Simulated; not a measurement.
An input meant for tetramethylammonium bromide (C4H12BrN) (charge 0, singlet).

```yaml
crystal:
  periodic: [false, false, false]
  atoms:
    - {symbol: C, position_ang: [-1.502143, -0.430597, -0.693044]}
    - {symbol: N, position_ang: [-0.192749, -0.055254, -0.088918]}
    - {symbol: C, position_ang: [0.925635, -0.799946, -0.770925]}
    - {symbol: C, position_ang: [-0.180851, -0.398550, 1.378222]}
    - {symbol: C, position_ang: [0.044578, 1.424791, -0.243123]}
    - {symbol: H, position_ang: [-1.661347, -1.509472, -0.566670]}
    - {symbol: H, position_ang: [-2.303994, 0.124747, -0.189146]}
    - {symbol: H, position_ang: [-1.491219, -0.179385, -1.761714]}
    - {symbol: H, position_ang: [0.918704, -0.532855, -1.835857]}
    - {symbol: H, position_ang: [1.869132, -0.483548, -0.279803]}
    - {symbol: H, position_ang: [0.749080, -1.876539, -0.647072]}
    - {symbol: H, position_ang: [-0.993528, 0.153593, 1.868285]}
    - {symbol: H, position_ang: [-0.339268, -1.480200, 1.480711]}
    - {symbol: H, position_ang: [0.811661, -0.095397, 1.771381]}
    - {symbol: H, position_ang: [-0.766356, 1.959250, 0.268990]}
    - {symbol: H, position_ang: [0.041878, 1.664836, -1.314518]}
    - {symbol: H, position_ang: [1.029367, 1.642420, 0.219978]}
    - {symbol: Br, position_ang: [3.041410, 0.872106, 1.403244]}
basis:
  gaussian: {orbitals: cc-pVDZ}
magnetization: {spin_polarized: true, initial_magnetization: 0}
hamiltonian: {xc: {name: TPSS}}
```

```sh
$ dft run in.yaml --threads 4 --pin off --events-out ev --progress --plain --max-ram 8704MiB
```

Output, abridged:

```
Error: YAML parse error: error: line 25 column 19: hamiltonian.xc: no functional is named "TPSS"; the names, which are not case-sensitive, are SVWN5, SPW92, PBE, PBE0, PBEsol, revPBE, revPBE0, RPBE, rPW86-PBE, HSE06, wPBEh, LC-wPBE, HISS, HF, BLYP, B3LYP, B3LYP5, BHLYP, CAM-B3LYP, r2SCAN, r2SCANh, r2SCAN0, r2SCAN50, B97, wB97, wB97X, wB97X-V, B97M-V, wB97M-V, B2PLYP, B2GP-PLYP, PBE0-DH, PBE-QIDH
23 |   gaussian: {orbitals: cc-pVDZ}
24 | magnetization: {spin_polarized: true, initial_magnetization: 0}
25 | hamiltonian: {xc: {name: TPSS}}
```

Question: What is wrong with this run?

Answer: The method's name isn't one that the program takes here. The input was rejected before any iteration.

Timing: the run behind this (18 atoms in its input) lasted 0.05 s of wall time on 4 threads of Arm Neoverse V2. The host was shared, so the time is rough. The program was a development build.
